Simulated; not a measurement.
The numbers below are computed, except where a source is named.
All-electron atom: Cm LII in [Kr] 4d9. Level of theory: Dirac Kohn-Sham, BLYP, spin-unpolarised, spherical densities, finite nucleus; open shells fill j = l - 1/2 first; Fermi nuclear charge, rms radius 5.8153 fm (a radial shooting solver on a logarithmic mesh with Libxc functionals).

Unscreened Slater integrals over Kohn-Sham orbitals (eV). Large and small components are both included. Empty in this configuration: 5s1/2.

integral          value
F0(4d5/2,4d5/2)  81.223
F2(4d5/2,4d5/2)  41.184
F4(4d5/2,4d5/2)  28.052
F0(4d5/2,4d3/2)  82.287
F2(4d5/2,4d3/2)  41.583
G2(4d5/2,4d3/2)  41.175
G4(4d5/2,4d3/2)  28.063
F0(4d5/2,4p3/2)  80.455
F2(4d5/2,4p3/2)  40.863
G1(4d5/2,4p3/2)  50.123
G3(4d5/2,4p3/2)  32.273
F0(4d5/2,4p1/2)  84.436
G3(4d5/2,4p1/2)  33.768
F0(4d5/2,5s1/2)  58.251
G2(4d5/2,5s1/2)  6.9909
F0(4d3/2,4d3/2)  83.416
F2(4d3/2,4d3/2)  42.097
F0(4d3/2,4p3/2)  81.469
F2(4d3/2,4p3/2)  41.132
G1(4d3/2,4p3/2)  49.474
G3(4d3/2,4p3/2)  31.997
F0(4d3/2,4p1/2)  85.680
G1(4d3/2,4p1/2)  54.762
F0(4d3/2,5s1/2)  58.618
G2(4d3/2,5s1/2)  6.6942
F0(4p3/2,4p3/2)  79.980
F2(4p3/2,4p3/2)  41.281
F0(4p3/2,4p1/2)  83.755
G2(4p3/2,4p1/2)  40.300
F0(4p3/2,5s1/2)  58.054
G1(4p3/2,5s1/2)  6.3610
F0(4p1/2,4p1/2)  88.470
F0(4p1/2,5s1/2)  59.414
G1(4p1/2,5s1/2)  6.0272
F0(5s1/2,5s1/2)  49.389

Run time: the calculation behind this took 0.1 s of wall time on one thread (processor not recorded).
